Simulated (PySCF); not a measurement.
These are PBE-D3(BJ)/def2-TZVP // PBE0-D3(BJ)/def2-TZVP (PySCF 2.14.0) values and carry that method's errors. All species are isolated molecules in the gas phase. Excitations are Tamm–Dancoff values on a coarser integration grid. The basis has no diffuse functions, so Rydberg states are missing or too high.

Reference species (SMILES): `C[SiH]1C=CC=C1` (neutral, multiplicity 1).

```json
{
  "HOMO": "-5.68 eV",
  "dipole_moment": "0.63 D",
  "T1 excitation (TDA)": "2.72 eV",
  "S1 oscillator strength": "0.072"
}
```

Changed species: `CC1=CC=C[SiH2]1`.

Problem. Give the shifts of the HOMO, dipole moment, T1 excitation (TDA) and S1 oscillator strength.

Solution. the HOMO rises by 0.15 eV, to -5.53 eV; the dipole moment rises by 0.06 D, to 0.69 D; the T1 excitation (TDA) falls by 0.06 eV, to 2.66 eV; the S1 oscillator strength rises by 0.045, to 0.117.
